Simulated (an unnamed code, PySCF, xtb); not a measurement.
Reaction R1 → P1, each structure at its B3LYP-D3(BJ)/def2-TZVP stationary point, reached from a drawn start; harmonic modes at that level show minima.
R1, BH7O2Si (SMILES BO[SiH3].O) (charge 0, multiplicity 1):
```xyz
11

Si    -1.6362     0.4458     0.2766
O     -0.2919     0.5204    -0.6614
B      1.0472     0.6003    -0.2588
H     -1.5869    -0.7630     1.1467
H     -2.8117     0.3386    -0.6134
H     -1.7690     1.6369     1.1467
H      1.8316     0.9446    -1.0937
H      1.2798     0.8256     0.9002
O      1.5792    -1.2436    -0.2236
H      1.2983    -1.6092    -1.0734
H      1.0597    -1.6966     0.4539
```
P1, BH7O2Si (SMILES BO.O[SiH3]) (charge 0, multiplicity 1):
```xyz
11

Si    -1.578     1.481    -0.758
O     -0.244     0.514    -0.509
H     -2.232     1.148    -2.044
H     -1.191     2.910    -0.773
H     -2.475     1.194     0.375
H      0.478     0.544    -1.143
O      0.592    -1.364     1.403
B      1.800    -1.783     0.994
H      0.196    -0.701     0.810
H      2.289    -1.344    -0.014
H      2.367    -2.599     1.657
```

P less R. No zero-point or thermal terms. One arrangement of each flexible species, with no search for the lowest. No counterpoise correction.

Codes used: unnamed code; PySCF for the D3/D4 terms; xtb for the GFN methods. All values are computed, each at the level named.

**Question.** One of these levels gives -3.36 kcal/mol for the reaction energy. Which?
A) GFN1-xTB
B) BLYP/def2-TZVPPD
C) r2SCAN-D4/def2-TZVPPD
D) revPBE/def2-TZVPPD

**Answer.** A, GFN1-xTB. The others give -6.18 (BLYP/def2-TZVPPD), -5.02 (revPBE/def2-TZVPPD), -1.43 (r2SCAN-D4/def2-TZVPPD)
